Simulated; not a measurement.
The numbers below are computed, except where a source is named.
Spin polarisation of the 2p4 shell in O. Start: [He] 2s2 2p(up 2, down 2); electrons of 2p are moved from spin down to spin up, other shells keep equal spins. Code: a radial shooting solver on a logarithmic mesh with Libxc functionals. Model: non-relativistic Kohn-Sham, PBE, spin-polarised, spherical densities, point nucleus. Estimate the energy gained and the exchange splitting at a moment of 2 Bohr magnetons.

Answer. At moment 2 the spin-polarisation energy is -1.518 eV and the 2p exchange splitting 3.038 eV, that is 1.519 eV per Bohr magneton; E = -I m^2/4 would give I = 1.518 eV.

Two timed runs behind this took 0.08 s of wall time each, on one thread (processor not recorded).
